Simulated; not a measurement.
Start from `[CH3][GeH]([SH])[Cl]` and change one element to get `[CH3][GeH]([OH])[Cl]`.

PBE0-D4/def2-TZVP geometries, multiplicity 1. Each molecule was computed in one conformer, which needn't be the lowest.

Scalar relativity is left out up to krypton.

```csv
property,`[CH3][GeH]([SH])[Cl]`
LUMO energy (ωB97M-V/def2-TZVPP) / eV,1.73
HOMO–LUMO gap (PBE/def2-TZVPP) / eV,5.16
LUMO energy (B3LYP/def2-TZVPP) / eV,-0.54
HOMO–LUMO gap (ωB97M-V/def2-TZVPP) / eV,11.56
"ideal-gas entropy at 298 K and 1 bar (rigid rotor, harmonic PBE0-D4/def2-TZVP) / J/(mol·K)",358
HOMO energy (PBE/def2-TZVPP) / eV,-6.38
```

Q: Give the same properties after the change, and the shifts. (An estimate is asked.)

A: Computed: 
| property | `[CH3][GeH]([OH])[Cl]` | shift |
| --- | --- | --- |
| LUMO energy (ωB97M-V/def2-TZVPP) / eV | 2.08 | 0.35 |
| HOMO–LUMO gap (PBE/def2-TZVPP) / eV | 6.48 | 1.32 |
| LUMO energy (B3LYP/def2-TZVPP) / eV | 0.04 | 0.58 |
| HOMO–LUMO gap (ωB97M-V/def2-TZVPP) / eV | 12.84 | 1.28 |
| ideal-gas entropy at 298 K and 1 bar (rigid rotor, harmonic PBE0-D4/def2-TZVP) / J/(mol·K) | 345 | -13 |
| HOMO energy (PBE/def2-TZVPP) / eV | -7.08 | -0.70 |

With PBE0 the HOMO falls by 0.89 eV and the LUMO rises by 0.65 eV, so the gap widens by about 1.54 eV. PBE moves the HOMO by -0.70 eV and ωB97M-V by -0.94 eV.

B3LYP here is the variant with VWN-RPA as its local correlation; programs differ in this.

Positive LUMOs are unbound, so they and the gaps depend on the basis.

Wall times of runs on species here (9 atoms): PBE0-D4/def2-TZVPP single point (2 runs), 2.7 to 4.9 s each on 2 to 4 threads; PBE0-D4/def2-TZVP vibrational analysis (2 runs), 33 s to 1.8 min each on 2 to 4 threads, plus one NVIDIA H100 GPU for one of the runs. They ran on AMD EPYC 7R13 or Arm Neoverse V2. The hosts and some GPUs were shared, so the times are rough. The program was a development build.
